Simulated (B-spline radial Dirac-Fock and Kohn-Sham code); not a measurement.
Pu⁷⁰⁺: scattering cross sections and density moments

System: Pu⁷⁰⁺, [Ar] 3d6.

The computed values come from a radial finite-basis atomic code: relativistic Hartree-Fock (Dirac-Fock) wave functions, averaged over the configuration.

| Quantity | Value |
| --- | --- |
| Sum of ⟨r⟩ | 2.315 bohr |
| Sum of ⟨r²⟩ | 0.3190 bohr² |
| Sum of ⟨1/r⟩ | 622.31 per bohr |
| Langevin diamagnetic susceptibility | -0.253 × 10⁻⁶ cm³/mol |
| Lamb shielding (α²/3)Σ⟨1/r⟩ | 11050 ppm |

Coherent scattering is the Thomson cross section weighted by f₀², without anomalous dispersion; incoherent scattering is Klein-Nishina weighted by S. The Lamb formula is the non-relativistic shielding expression. Electron correlation is left out. A dash stands where the photon energy is too low for the approximation behind that column; near and below the binding energies the other columns are rough too.

| hν (keV) | coherent (b) | incoherent (b) | incoherent per electron (b) |
| --- | --- | --- | --- |
| 1 | 382.9 | – | – |
| 2 | 382.2 | – | – |
| 5 | 377.2 | – | – |
| 17.4793 | 319.3 | – | – |
| 30 | 238.3 | – | – |
| 50 | 142.1 | 4.575 | 0.191 |
| 100 | 57.01 | 6.796 | 0.283 |
| 500 | 3.867 | 6.322 | 0.263 |

Incoherent scattering overtakes coherent scattering between 100 and 500 keV.
